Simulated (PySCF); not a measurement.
Electron correlation in Cm⁹⁴⁺ (curium, charge +94)

1s2, closed-shell 1S. Computed with PySCF 2.14 in an uncontracted even-tempered set (15 s from 360 bohr⁻², ratio 2.2; 7 p from 550 bohr⁻², ratio 2.4; 4 d from 1600 bohr⁻², ratio 2.4; 3 f from 2500 bohr⁻², ratio 2.4; 3 g from 3700 bohr⁻², ratio 2.4), with the non-relativistic Hamiltonian (point nucleus). Frozen: nothing; 2 electrons correlated; the 11 highest virtual orbitals of each spin left out.

With two correlated electrons CCSD is exact within the correlated space (frozen core and kept virtual orbitals).

```tsv
level	correlation energy (mhartree)
CCSD	-45.86
```

Diagnostics: T1 = 2.3e-07, D1 = 0.0000, largest double amplitude 0.000.

A non-relativistic calculation at this Z misses sizeable relativistic shifts.

Cost of the coupled-cluster step: roughly 2.7 core-seconds, for 2 correlated electrons.

At this charge a non-relativistic calculation is a model, useful for the Z dependence of the correlation energy.
